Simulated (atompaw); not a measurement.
Pseudopotential generation for P (Z = 15): PAW (atompaw), PBE, non-relativistic.

The input file (atompaw 4.2.0.5):

```
P 15
GGA-PBE loggrid 1500 logderivrange -4 5 226
3 3 0 0 0 0
3 1 2
0 0 0
c
c
v
c
v
2
1.80 1.80 1.65 1.15
y
-1.05
n
y
2.75
n
y
0.2
y
0.75
n
modrrkj vanderbiltortho sinc
3 0 ultrasoft
1.80
1.60
1.80
1.80
1.80
1.80
PWSCFOUT
UPFDX 0.0125d0 UPFXMIN -7.d0 UPFZMESH 15.d0
END
```

Command:

```bash
atompaw < P.input > P.log
```

The program printed (summary file):

```
Completed calculations for P (AE)

 Exchange-correlation type: GGA, Perdew-Burke-Ernzerhof

 Radial integration grid is logarithmic
 r0 =   5.3031253E-04 h =   7.9546880E-03   n =      1500 rmax =   8.0000000E+01

 Non-relativistic calculation

 AEatom converged in  22 iterations
   nz     =  15.00
   delta  =       1.064180070910E-17

 All Electron Orbital energies:
  n  l      occupancy      energy
  1  0      2.0000000E+00 -1.5351327E+02
  2  0      2.0000000E+00 -1.3501318E+01
  3  0      2.0000000E+00 -1.7055975E+00
  2  1      6.0000000E+00 -9.9342546E+00
  3  1      2.0000000E+00 -1.0456655E+00

 Total energy
   Total                    :     -681.37796722913913

 ---
 Completed calculations for P (SC)

 Exchange-correlation type: GGA, Perdew-Burke-Ernzerhof

 Radial integration grid is logarithmic
 r0 =   5.3031253E-04 h =   7.9546880E-03   n =      1500 rmax =   8.0000000E+01

 Non-relativistic calculation

 SCatom converged in   1 iterations
   nz     =  15.00
   delta  =       5.184765749704E-18

 Valence Electron Orbital energies:
  n  l      occupancy      energy
   3  0      2.0000000E+00 -1.7055975E+00
   3  1      2.0000000E+00 -1.0456655E+00

 Total energy
   Total                    :     -681.37796722936491
   Valence                  :      -54.28413608274209

 PAW parameters:
       lmax =            2
         rc =    1.8135920031393558
        irc =         1024
   rc_shape =    1.8135920031393558
    rc_vloc =    1.6616001824449453
    rc_core =    1.1522590779859019
   Vloc: Non norm-conserving form with l= 3;e=   0.0000E+00
   Projector type: modified RKKJ projectors + Vanderbilt ortho.
   Sinc^2 compensation charge shape zeroed at rc

 Number of basis functions     6
 No.   n  nodes  l      Energy         Cp coeff         Occ
  1    3    2    0   -0.1705597E+01 -0.6638850E+00  0.2000000E+01
  2  999    3    0   -0.1050000E+01  0.2612177E+00  0.0000000E+00
  3    3    1    1   -0.1045665E+01 -0.5094451E+02  0.2000000E+01
  4  999    2    1    0.2750000E+01 -0.2717179E-01  0.0000000E+00
  5  999    0    2    0.2000000E+00  0.4785729E+01  0.0000000E+00
  6  999    1    2    0.7500000E+00  0.1154567E+00  0.0000000E+00

 Eigenvalues of overlap operator (in the basis of projectors):
    1        2.78357397E-03
    2        4.91030424E-03
    3        7.92953722E-03
    4        1.33403781E+00
    5        2.67939083E+00
    6        4.62820019E+01

 Orbital leakage outside PAW augmentation regions
   orb  is_core?  %out_of_sphere
   1 0    T          -0.00
   2 0    T           0.02
   3 0    F          45.68
   2 1    T           0.04
   3 1    F          60.47

 Summary of PAW energies
   Total valence energy     :    -54.28414881289967
   Smooth energy            :      6.96771938633525
   One center               :    -61.25186819923491
   Smooth kinetic           :      4.06368409154896
   Vloc energy              :     -0.40830049807216
   Smooth exch-corr         :     -4.71117844135818
   One-center xc            :    -40.58343011998880
```

The run took about 0.52 s on one core of a shared server CPU.
